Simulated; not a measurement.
Results of a calculation; reference values are marked as such.
All-electron atom: neutral tantalum in [Xe] 4f14 5d2 6s2 7s1 (not the ground configuration). Code: a radial shooting solver on a logarithmic mesh with Libxc functionals. Model: Dirac Kohn-Sham, revPBE, spin-unpolarised, spherical densities, finite nucleus; open shells are shared between the two j in proportion to 2j + 1; Fermi nuclear charge, rms radius 5.3507 fm.

Spin-orbit splittings of the eigenvalues, e(l+1/2) - e(l-1/2), with zeta = 2 splitting/(2l+1) and mean radii in bohr:

shell,occ.,splitting (eV),zeta (eV),<r> j=l-1/2,<r> j=l+1/2
2p,6,1270,846.7,0.06487,0.07271
3p,6,273.4,182.3,0.1942,0.2088
3d,10,59.56,23.82,0.1829,0.1874
4p,6,62.93,41.95,0.4645,0.4975
4d,10,11.56,4.624,0.5165,0.5280
4f,14,1.983,0.5665,0.6330,0.6437
5p,6,8.840,5.893,1.215,1.318
5d,2,0.6956,0.2783,1.985,2.055

Run time: the run behind this needed 0.2 s of wall time on one thread (processor not recorded).
